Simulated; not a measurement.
Reaction (ligand exchange at the Si–O bond): `[SiH3][O][Al]([Cl])[Br]` + `OC(O)=[Se]` → `OC(=[Se])O[SiH3]` + `[OH][Al]([Cl])[Br]`

Gas-phase electronic energies from the program, PBE0-D4/def2-TZVP geometries. CCSD(T)/CBS is the MP2 limit (def2-TZVPP, def2-QZVPP) plus CCSD(T) − MP2 in def2-TZVPP, frozen cores. Functionals use def2-TZVPP. B3LYP here is the variant with VWN-RPA as its local correlation; programs differ in this. For Br, Se outer-core shells are correlated without core-valence functions, which leaves a few kJ/mol of doubt a bond. Scalar relativity is left out up to krypton. Each species was taken in one conformer, which may not be the lowest.

`[SiH3][O][Al]([Cl])[Br]`:

```xyz
8

Si    1.138   -0.671    0.749
O    -0.154   -0.020   -0.003
Al   -1.364    0.745   -0.842
Cl   -3.343    0.218   -0.524
Br   -0.873    2.344   -2.317
H     0.787   -0.985    2.157
H     2.272    0.287    0.729
H     1.537   -1.920    0.050
```

`OC(O)=[Se]`:

Cartesian coordinates in Å:
```
O -0.070 0.572 -1.174
C 0.000 -0.010 0.002
O 0.105 0.906 0.937
Se -0.042 -1.782 0.286
H -0.146 -0.130 -1.835
H 0.153 0.443 1.784
```

`OC(=[Se])O[SiH3]`:

```xyz
9

O     2.194   -0.342   -0.673
C     1.096   -0.103    0.015
Se    1.064    0.243    1.782
O     0.049   -0.152   -0.757
Si   -1.520    0.117   -0.151
H     2.934   -0.293   -0.053
H    -1.863   -0.918    0.844
H    -2.324   -0.044   -1.384
H    -1.630    1.492    0.376
```

`[OH][Al]([Cl])[Br]`:

Z-matrix (Å, degrees):
```
Al
O 1 1.678
Br 1 2.238 2 121.5
Cl 1 2.071 2 118.4 3 180.0
H 2 0.956 1 122.9 3 0.0
```

(1) Is it downhill or uphill in electronic energy at CCSD(T)/CBS, and by how much? (Best estimate.)

(2) What do these levels give: r2SCAN-D4, ωB97X-V, B3LYP, HF/def2-TZVPP, SCS-MP2/def2-TZVPP, CCSD(T)/def2-TZVPP? (Estimate.)

Largest T1 diagnostic among the species: 0.016.

## Answers

(1) The program gave: Uphill: ΔE = +22.3 kJ/mol.

(2) The calculation gave: r2SCAN-D4 25.1, ωB97X-V 25.6, B3LYP 30.1, HF/def2-TZVPP 43.1, SCS-MP2/def2-TZVPP 26.1, CCSD(T)/def2-TZVPP 24.5 kJ/mol.

From PBE to PBE0 (25 % exact exchange), in def2-TZVPP and without D4, ΔE moves by +4.3 kJ/mol. The D4 term adds −4.3 kJ/mol with B3LYP and −2.0 kJ/mol with PBE0; it sums over pairs of atoms, weighted by their polarisabilities, and B3LYP, whose exchange is more repulsive, gets the larger term. In def2-TZVPP, CCSD(T) changes the Hartree–Fock value by −18.6 kJ/mol (the triples alone add −3.4 kJ/mol) and MP2 changes it by −20.8 kJ/mol.

Wall times of runs on species here (5 to 9 atoms): PBE0-D4/def2-TZVPP single point (4 runs), 1.4 to 6 s each; r2SCAN-D4/def2-TZVPP single point (4 runs), 1.8 to 10 s each; wB97X-V/def2-TZVPP single point (4 runs), 3.1 to 15 s each; PBE0-D4/def2-TZVP relaxation (4 runs), 14 to 52 s each; PBE0-D4/def2-TZVP vibrational analysis (3 runs), 59 s to 2.7 min each; CCSD(T)/def2-TZVPP single point (4 runs), 50 s to 3 min each. They ran on 2 to 4 threads of various AMD EPYC and Arm Neoverse processors (where recorded). Some hosts were shared with other jobs. The program was a development build.
